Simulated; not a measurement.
Total energies of CF₂GeN (`N#[C][Ge]([F])[F]`) radical.

```tsv
atom	x (Å)	y (Å)	z (Å)
N1	2.2213	-0.4402	-0.4988
C2	1.1094	-0.3113	-0.2256
Ge3	-0.7482	-0.3338	0.2929
F4	-0.9367	0.8755	1.5005
F5	-1.6459	0.2098	-1.0691
```

The species carries charge 0 and has multiplicity 2. Correlated methods include outer-core shells of Ge, which these sets cover unevenly. Scalar relativity is left out up to krypton. The structure was optimised at the PBE0-D4/def2-TZVP level. Basis def2-TZVPP, the Gaussian-basis code of the program.

RPA on PBE orbitals: Hartree–Fock energy of these orbitals -2366.64291 Eh, correlation -1.57770 Eh (frozen core).

```tsv
functional	energy without D4 (Eh)	D4 term (kJ/mol)
LDA (SPW92)	-2364.48128	–
BLYP	-2369.72600	-22.5
```

Question: Give the same for PBE, revPBE, r2SCAN, B97M-V, PBE0, B3LYP, r2SCANh, r2SCAN0, HSE06 (plane-wave form), BHLYP, CAM-B3LYP, LC-ωPBE, ωB97X-V, ωB97M-V, B2PLYP, PBE-QIDH. (An estimate is asked.)

Answer: Computed: 
```tsv
functional	energy without D4 (Eh)	D4 term (kJ/mol)
PBE	-2369.08354	-10.2
revPBE	-2369.43962	-29.3
r2SCAN	-2369.55154	-2.3
B97M-V	-2369.22037	–
PBE0	-2369.12648	-8.6
B3LYP	-2369.73430	-16.7
r2SCANh	-2369.52414	-2.5
r2SCAN0	-2369.48501	-2.8
HSE06 (plane-wave form)	-2369.11515	-8.1
BHLYP	-2369.54367	-13.4
CAM-B3LYP	-2369.72558	-8.8
LC-ωPBE	-2369.23186	–
ωB97X-V	-2369.39956	–
ωB97M-V	-2369.51119	–
B2PLYP	-2369.15717	–
PBE-QIDH	-2368.76183	–
```

B3LYP takes the VWN-RPA correlation (the form of Gaussian; ORCA's B3LYP/G). HSE06 is the plane-wave form, built on full-range PBE exchange. The double hybrids freeze the cores in their second-order part.

LC-ωPBE has ω = 0.4 bohr⁻¹.

Wall-clock times of runs on this molecule (5 atoms): LC-wPBE/def2-TZVPP single point, 4.1 s; PBE0-D4/def2-TZVPP single point, 5.5 s; B97M-V/def2-TZVPP single point, 9.5 s; wB97M-V/def2-TZVPP single point, 14 s; PBE0-D4/def2-TZVP relaxation, 48 s; PBE0-D4/def2-TZVP vibrational analysis, 3 min. They ran on 2 threads (processor not recorded). The program was a development build.
